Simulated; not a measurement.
Q: Spin polarisation of the 3d2 shell in V3+. Start: [Ar] 3d(up 1, down 1); electrons of 3d are moved from spin down to spin up, other shells keep equal spins. Method: scalar-relativistic Kohn-Sham, r2SCAN, spin-polarised, spherical densities, finite nucleus; meta-GGA in the generalised Kohn-Sham scheme; Fermi nuclear charge, rms radius of each element as measured or else 0.836 A^(1/3) + 0.57 fm; computed with a radial shooting solver on a logarithmic mesh with Libxc functionals. Estimate the energy gained and the exchange splitting at a moment of 2 Bohr magnetons.

A: At moment 2 the spin-polarisation energy is -1.500 eV and the 3d exchange splitting 3.088 eV, that is 1.544 eV per Bohr magneton; E = -I m^2/4 would give I = 1.500 eV.

Of two timed runs behind this, the shorter took 0.12 s of wall time and the longer 0.13 s, on one thread (processor not recorded).
